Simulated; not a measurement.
The structure below was handed to an optimiser as a first guess. Al(Me)(OSiH3) (intended: SMILES [CH3][Al][O][SiH3]), every atom displaced at random, sigma 0.40 A.

```xyz
10

Al    -0.0978     0.1416     1.6634
C     -1.3588     1.3641     0.9777
H     -1.2558     0.6594     3.0968
H     -2.8381     1.1653     0.9504
H     -1.4733     1.6839     2.0385
O      0.8692    -0.9081    -0.4996
Si     0.7941    -0.8986    -2.3638
H      0.6062    -1.9192    -1.9989
H      3.0217    -1.8467    -2.0522
H      1.7325     0.5581    -1.8124
```
Charge 0, spin multiplicity 2.

Q: Where does a relaxation with PBE0/def2-TZVP, unrestricted take it?

A: After 30 energy evaluations the energy has fallen by 17.19 eV and it rearranges, SMILES [CH2][AlH][O][SiH3]. Against the start: Newly counted as bonds: Al1–H3 (1.91 → 1.58 Å), Al1–O6 (2.59 → 1.69 Å), C2–H4 (1.49 → 1.09 Å), Si7–H9 (2.44 → 1.49 Å), Si7–H10 (1.82 → 1.49 Å). The end point (C1): very flat minimum (lowest mode 16 cm⁻¹; its symmetry is not resolved).

Final geometry:
```xyz
10

Al    -0.2554     0.1661     1.2423
C     -1.7794     1.3282     1.2009
H      0.3900    -0.3559     2.5856
H     -2.2434     1.7010     0.2895
H     -2.2815     1.6914     2.0963
O      0.4287    -0.3221    -0.2197
Si     1.2423    -0.9120    -1.4923
H      0.3748    -1.8393    -2.2677
H      2.4531    -1.6560    -1.0499
H      1.6707     0.1985    -2.3850
```

Another start of this set ends 0.83 eV lower at this level (the intended structure, SMILES [CH3][Al][O][SiH3]; Cs). At the end point <S²> = 0.75. Bonds are judged by distance (1.2 times the sum of covalent radii, 1.32 for bridging hydrogen, 1.5 where pieces are held stiffly; atoms across a flat four-ring of two O, N, S or halogen bridges, and doubly bridged s-block atoms, are not joined).
